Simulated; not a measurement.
Results of a calculation; reference values are marked as such.
All-electron atom: Th I in [Rn] 6d2 7s2.

Level of theory: scalar-relativistic Kohn-Sham, PBEsol, spin-unpolarised, spherical densities, point nucleus; hard spherical wall at 5 bohr (a radial shooting solver on a logarithmic mesh with Libxc functionals).

Energy parts (hartree):
part                       energy
total                 -26440.6120
kinetic                30857.2677
electron-nucleus      -66743.8716
Hartree                 9893.2333
exchange-correlation    -447.2415

Orbitals (lengths in bohr, moments of r in powers of bohr; <r^-3> diverges for s and p1/2):
orbital  occ.  eigenvalue (hartree)  <r^-3>
1s          2             -4043.225       -
2s          2             -749.5700       -
2p          6             -626.9875   43300
3s          2             -187.6889       -
3p          6             -153.4835   10410
3d         10             -122.8773    1179
4s          2             -47.00670       -
4p          6             -35.82860    2704
4d         10             -24.26445   277.5
4f         14             -11.88023   61.15
5s          2             -10.18661       -
5p          6              -6.77991   619.6
5d         10              -3.12176   50.93
6s          2              -1.48723       -
6p          6              -0.67127   99.59
6d          2               0.08056   5.063
7s          2               0.09496       -
7p          0               0.39241   46.43
7d          0               0.93429   7.556

The highest occupied level is 7s at 2.584 eV. The density falls to 0.001 e/bohr^3 at r = 4.49 bohr. Summed over all electrons, <r^2> = 84.85 bohr^2, which gives a Langevin (diamagnetic) susceptibility term of -67.2 x 10^-6 cm^3/mol. The pressure on the wall is 45.9 GPa.

Timing: the calculation behind this needed 0.17 s (wall time) on one thread (processor not recorded).
